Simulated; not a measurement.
Harmonic frequencies (cm⁻¹) at PBE0-D4/def2-TZVP from the program: 25, 41, 155, 194, 211, 235, 309, 438, 493, 582, 641, 701, 745, 758, 832, 855, 880, 906, 909, 948, 949, 966, 972, 1207, 1276, 1447, 1449, 2192, 2219, 2232, 2249, 3046, 3128, 3136, 3588, 3921.

Each molecule was computed in one conformer, which needn't be the lowest.

Question: Which molecule is it?
A. `F[SiH2]C[SiH3]`
B. `C[SiH](N)[SiH2]O`
C. `CO[SiH2]S[SiH3]`
D. `C[SiH2]N[SiH2]O`

Answer: D.

Wall-clock times of runs on species here: PBE0-D4/def2-TZVP vibrational analysis (4 runs), 92 s to 3.8 min each. They ran on 4 threads of various AMD EPYC, Arm Neoverse and Intel Xeon processors (where recorded). Some shared hosts; development build.
